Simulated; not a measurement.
Consider the redistribution: `B[O][AlH][BH2]` + `CB[SiH2]SC` → `B[O][AlH][CH3]` + `BS[SiH2]BC`.

Gas-phase electronic energies from the program, PBE0-D4/def2-TZVP geometries. CBS: MP2 limit from def2 TZ/QZ plus the TZ coupled-cluster correction, frozen cores. DFT in def2-TZVPP. B3LYP here is the variant with VWN-RPA as its local correlation; programs differ in this. Each species was taken in one conformer, which may not be the lowest.

`B[O][AlH][BH2]`:

Cartesian coordinates in Å:
```
B -0.640 1.759 -1.231
O -0.545 0.556 -0.668
Al -0.410 -0.969 0.055
B 1.163 -1.242 1.450
H -1.316 2.609 -0.709
H -0.047 1.987 -2.255
H -1.488 -2.042 -0.395
H 1.032 -1.025 2.622
H 2.250 -1.633 1.130
```

`CB[SiH2]SC`:

Cartesian coordinates in Å:
```
C -1.160 -1.224 -2.029
B -1.651 -0.835 -0.613
Si -0.516 0.113 0.757
S 1.397 0.555 -0.078
C 2.184 1.396 1.325
H -0.788 -2.255 -1.887
H -0.317 -0.651 -2.418
H -1.950 -1.300 -2.780
H -2.752 -1.165 -0.264
H -1.177 1.378 1.203
H -0.350 -0.716 1.990
H 2.257 0.731 2.186
H 1.633 2.295 1.598
H 3.188 1.677 1.009
```

`B[O][AlH][CH3]`:

```xyz
10

B    -1.541    0.896   -1.635
O    -0.773    0.703   -0.566
Al    0.203    0.460    0.793
C     1.261   -1.161    0.912
H    -1.091    1.463   -2.599
H    -2.679    0.499   -1.632
H     0.167    1.610    1.876
H     1.111   -1.821    0.055
H     1.013   -1.723    1.819
H     2.328   -0.926    0.976
```

`BS[SiH2]BC`:

```xyz
13

B    -2.200    0.867   -0.453
S    -1.617    1.225    1.181
Si   -0.237   -0.432    1.504
B     1.285    0.134    0.322
C     1.518   -0.405   -1.112
H    -2.984    1.634   -0.922
H    -1.833   -0.098   -1.054
H     0.053   -0.430    2.962
H    -0.935   -1.698    1.155
H     2.022    0.971    0.764
H     1.950    0.321   -1.804
H     2.303   -1.170   -0.964
H     0.676   -0.918   -1.579
```

Q: Is it downhill or uphill in electronic energy at CCSD(T)/CBS, and by how much? (Estimate.)

A: The calculation gave: Downhill: ΔE = -1.91 eV.

Q: What do these levels give: PBE-D4, PBE0-D4, B3LYP-D4, ωB97M-V, r2SCAN, CCSD(T)/def2-TZVPP? (Estimate.)

A: Computed: PBE-D4 -1.95, PBE0-D4 -1.91, B3LYP-D4 -1.92, ωB97M-V -1.95, r2SCAN -2.00, CCSD(T)/def2-TZVPP -1.92 eV.

Largest T1 diagnostic among the species: 0.014.

From PBE to PBE0 (25 % exact exchange), in def2-TZVPP and without D4, ΔE moves by +0.03 eV. In def2-TZVPP, CCSD(T) changes the Hartree–Fock value by −0.19 eV (the triples alone add −0.05 eV) and MP2 changes it by −0.30 eV.

Wall times of runs on species here (9 to 14 atoms): PBE-D4/def2-TZVPP single point (4 runs), 2.1 to 5.5 s each; PBE0-D4/def2-TZVPP single point (4 runs), 2.1 to 6.5 s each; B97M-V/def2-TZVPP single point (3 runs), 8 to 12 s each; wB97M-V/def2-TZVPP single point (4 runs), 9.5 to 24 s each; PBE0-D4/def2-TZVP vibrational analysis (3 runs), 81 s to 4.3 min each; CCSD(T)/def2-TZVPP single point (4 runs), 41 s to 7.3 min each. They ran on 2 to 4 threads of various Arm Neoverse processors (where recorded). Some hosts were shared, and the program was a development build.
